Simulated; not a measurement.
Kinetic energies: the exact non-interacting value of the Kohn-Sham orbitals and orbital-free approximations, as 100 (|E| - |E exact|)/|E exact|, negative where the magnitude is too small. Species: No [Rn] 5f14 7s2; Am22+ [Xe] 4f14 5d5; Ac+ [Rn] 7s2. Method: non-relativistic Kohn-Sham, LDA (Slater exchange, Perdew-Wang correlation), spin-polarised, spherical densities, point nucleus; computed with a radial shooting solver on a logarithmic mesh with Libxc functionals. Every spin shell is full or empty, so the densities are truly spherical. Functionals are evaluated on that one density, not self-consistently.

| functional | No | Am22+ | Ac+ |
|---|---|---|---|
| exact (hartree) | 32775.1 | 27511.6 | 23709.4 |
| Thomas-Fermi | -4.26 | -4.38 | -4.45 |
| von Weizsacker | -67.41 | -66.34 | -65.87 |
| TF + vW/9 | -0.64 | -0.64 | -0.65 |
| TF + vW/5 | +2.26 | +2.35 | +2.38 |
| LC94 | +0.04 | +0.04 | +0.04 |
| APBEK | +0.05 | +0.06 | +0.06 |
| revAPBEK | +0.17 | +0.19 | +0.19 |
| Thakkar | -0.84 | -0.80 | -0.80 |
| PG1 | +11.29 | +11.75 | +11.90 |
| DePristo-Kress | -0.20 | -0.18 | -0.19 |
| Ernzerhof | -0.45 | -0.44 | -0.46 |

Run times: 3 timed runs behind this took 0.28 to 0.38 s of wall time each, on one thread (processor not recorded).
